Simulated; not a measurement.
Consider the formal exchange of groups at a B–C bond: `BCCO` + `CO[SiH](O)C=O` → `B[SiH](O)C=O` + `COCCO`.

Gas-phase electronic energies from the program, PBE0-D4/def2-TZVP geometries. CCSD(T)/CBS is the MP2 limit (def2-TZVPP, def2-QZVPP) plus CCSD(T) − MP2 in def2-TZVPP, frozen cores. DFT in def2-TZVPP. B3LYP here is the variant with VWN-RPA as its local correlation; programs differ in this. Each species was taken in one conformer, which may not be the lowest.

| level | ΔE (eV) | difference from CCSD(T)/CBS |
| --- | --- | --- |
| PBE-D4 | 1.80 | -0.26 |
| PBE0-D4 | 1.91 | -0.15 |
| B3LYP-D4 | 2.00 | -0.06 |
| ωB97X-V | 1.98 | -0.08 |
| B2PLYP | 2.06 | 0.00 |
| HF/def2-TZVPP | 2.12 | 0.06 |
| CCSD/def2-TZVPP | 2.04 | -0.02 |
| CCSD(T)/def2-TZVPP | 2.02 | -0.04 |
| HF/def2-QZVPP | 2.14 | 0.08 |
| CCSD/CBS(def2) | 2.08 | 0.02 |
| CCSD(T)/CBS | 2.06 | 0 |

Largest T1 diagnostic among the species: 0.016.

From PBE to PBE0 (25 % exact exchange), in def2-TZVPP and without D4, ΔE moves by +0.12 eV.

CCSD(T)/CBS has its own doubt, a few kJ/mol and more with outer-core shells, so smaller differences from it don't rank the levels.

Wall times of runs on species here (10 to 13 atoms): PBE-D4/def2-TZVPP single point (4 runs), 1.5 to 3.6 s each on 2 to 4 threads; PBE0-D4/def2-TZVP vibrational analysis, 74 s on 2 threads. They ran on various AMD EPYC, Arm Neoverse and Intel Xeon processors. The hosts were shared, so the times are rough. The program was a development build.
